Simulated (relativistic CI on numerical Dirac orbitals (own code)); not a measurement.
**Level scheme of Rn67+**

Computed by Dirac-Coulomb-Breit CI, orbitals from a KLI potential per configuration, a model potential for QED, unscaled Slater integrals (own radial code, finite nucleus).

Configuration list (outside the closed core [Ne]): 3s²3p⁶3d, 3s²3p⁵3d², 3s3p⁶3d², 3s²3p⁶4s, 3s²3p⁶4p, 3s²3p⁶4d, 3s²3p⁵3d4s, 3s²3p⁶4f, 3s²3p⁵3d4p, 3p⁶3d³, 3p⁵3d⁴, 3p⁵3d³4s. Double excitations out of closed p, d and f shells are left out; levels of such configurations are missing from the list, as are those of other unlisted configurations, and high levels can miss mixing partners. These lack a partner that the ground configuration has and come out too high: 3s²3p⁵3d4p.

The lowest level is 3s²3p⁶3d ²D3/2, with 100 % of that term; Hund's rules for 3s²3p⁶3d give ²D with J = 3/2, in agreement.

| No. | Configuration | Term | J | E (Ry) | % | Next component (%) |
| --- | --- | --- | --- | --- | --- | --- |
| 1 | 3s²3p⁶3d | ²D | 3/2 | 0.0000 | 100 |  |
| 2 | 3s²3p⁶3d | ²D | 5/2 | 11.4694 | 100 |  |
| 3 | 3p⁵3d²(3F) | ⁴D° | 3/2 | 22.7097 | 36 | 27 ⁴F° |
| 4 | 3p⁵3d²(3F) | ⁴D° | 1/2 | 23.0336 | 78 | 19 ²P° |
| 5 | 3p⁵3d²(3F) | ⁴F° | 5/2 | 23.3472 | 32 | 24 ²D° |
| 6 | 3p⁵3d²(3F) | ²G° | 7/2 | 23.4955 | 36 | 28 ⁴G° |
| 7 | 3p⁵3d²(1S) | ²P° | 3/2 | 25.6957 | 35 | 20 ⁴P° |
| 8 | 3p⁵3d²(3F) | ⁴D° | 5/2 | 33.6173 | 49 | 22 ²F° |
| 9 | 3p⁵3d²(3F) | ⁴G° | 9/2 | 33.9690 | 70 | 20 ²G° |
| 10 | 3p⁵3d²(3F) | ⁴F° | 7/2 | 34.3076 | 48 | 26 ⁴D° |
| 11 | 3p⁵3d²(3F) | ⁴D° | 3/2 | 34.6956 | 48 | 33 ²D° |
| 12 | 3p⁵3d²(3P) | ⁴P° | 5/2 | 34.8419 | 41 | 30 ²F° |
| 13 | 3p⁵3d²(1G) | ²H° | 11/2 | 34.9390 | 73 | 27 ⁴G° |
| 14 | 3p⁵3d²(3F) | ²G° | 7/2 | 35.0878 | 42 | 30 ²F° |
| 15 | 3p⁵3d²(3P) | ²S° | 1/2 | 35.7303 | 35 | 30 ⁴P° |
| 16 | 3p⁵3d²(1G) | ²F° | 7/2 | 36.1057 | 36 | 32 ²G° |
| 17 | 3p⁵3d²(3P) | ⁴D° | 5/2 | 36.2688 | 49 | 39 ²D° |
| 18 | 3p⁵3d²(1G) | ²G° | 9/2 | 36.5368 | 64 | 20 ²H° |
| 19 | 3p⁵3d²(3P) | ⁴S° | 3/2 | 36.6088 | 37 | 29 ²D° |
| 20 | 3p⁵3d²(3F) | ²D° | 3/2 | 38.2794 | 46 | 25 ⁴F° |
| 21 | 3p⁵3d²(1G) | ²F° | 5/2 | 38.8539 | 81 | 11 ²D° |
| 22 | 3p⁵3d²(3P) | ²P° | 1/2 | 39.4017 | 74 | 20 ⁴D° |
| 23 | 3p⁵3d²(3F) | ⁴G° | 11/2 | 45.3848 | 73 | 27 ²H° |
| 24 | 3p⁵3d²(1D) | ²D° | 5/2 | 46.1412 | 53 | 19 ²F° |
| 25 | 3p⁵3d²(3F) | ⁴F° | 9/2 | 46.3527 | 50 | 42 ²G° |
| 26 | 3p⁵3d²(1D) | ²F° | 7/2 | 46.6846 | 51 | 41 ⁴D° |
| 27 | 3p⁵3d²(1D) | ²P° | 1/2 | 47.3541 | 59 | 26 ²S° |
| 28 | 3p⁵3d²(3F) | ²F° | 7/2 | 48.6815 | 46 | 31 ⁴D° |
| 29 | 3p⁵3d²(1S) | ²P° | 3/2 | 49.5008 | 52 | 27 ²D° |
| 30 | 3p⁵3d²(3F) | ²D° | 5/2 | 50.4200 | 57 | 14 ²F° |
| 31 | 3p⁵3d²(1S) | ²P° | 3/2 | 50.6021 | 60 | 13 ²D° |
| 32 | 3p⁵3d²(3F) | ⁴G° | 5/2 | 75.7108 | 48 | 40 ²F° |
| 33 | 3p⁵3d²(1S) | ²P° | 1/2 | 79.6227 | 53 | 34 ⁴D° |
| 34 | 3p⁵3d²(3F) | ²D° | 3/2 | 79.8707 | 53 | 27 ⁴F° |
| 35 | 3p⁵3d²(3F) | ⁴G° | 7/2 | 86.5207 | 49 | 22 ²G° |
| 36 | 3p⁵3d²(3F) | ²D° | 5/2 | 86.7432 | 26 | 23 ⁴F° |
| 37 | 3p⁵3d²(3P) | ⁴D° | 3/2 | 87.2923 | 40 | 26 ²D° |
| 38 | 3p⁵3d²(3P) | ⁴P° | 1/2 | 87.5632 | 48 | 28 ⁴D° |
| 39 | 3p⁵3d²(1G) | ²H° | 9/2 | 87.7701 | 54 | 32 ²G° |
| 40 | 3p⁵3d²(3F) | ²D° | 5/2 | 90.2135 | 36 | 24 ⁴D° |
| 41 | 3p⁵3d²(1G) | ²F° | 7/2 | 90.4959 | 54 | 26 ²G° |
| 42 | 3p⁵3d²(3P) | ²P° | 3/2 | 91.0864 | 42 | 21 ⁴D° |
| 43 | 3s3d²(3F) | ⁴F | 3/2 | 96.3183 | 74 | 23 ²D |
| 44 | 3s3d²(3F) | ⁴F | 5/2 | 97.1885 | 40 | 30 ²F |
| 45 | 3p⁵3d²(3F) | ⁴D° | 7/2 | 98.1427 | 38 | 29 ²F° |

Energies count from the lowest computed level; ° marks odd parity. Percentages are summed over parent terms; the parents shown are those of the largest component, closed shells are left out there.

The mean weight of the leading LS term, summed over parents, in these 45 levels is 53 %, and that of the leading jj configuration (from the same eigenvectors) 99 %, so jj coupling describes them better and the LS labels are nominal.

At this charge energies of transitions that change n are usually good to better than 1 %, and those within a shell (Δn = 0) to a few per cent.

LS names give the leading component of a level, which can be under half, so a name can repeat, a term be missing and a line seem to break the LS rules.

The calculation behind this took 0.48 s (wall time) on one thread of Intel Xeon Platinum 8488C (Sapphire Rapids). The host was shared with other jobs.
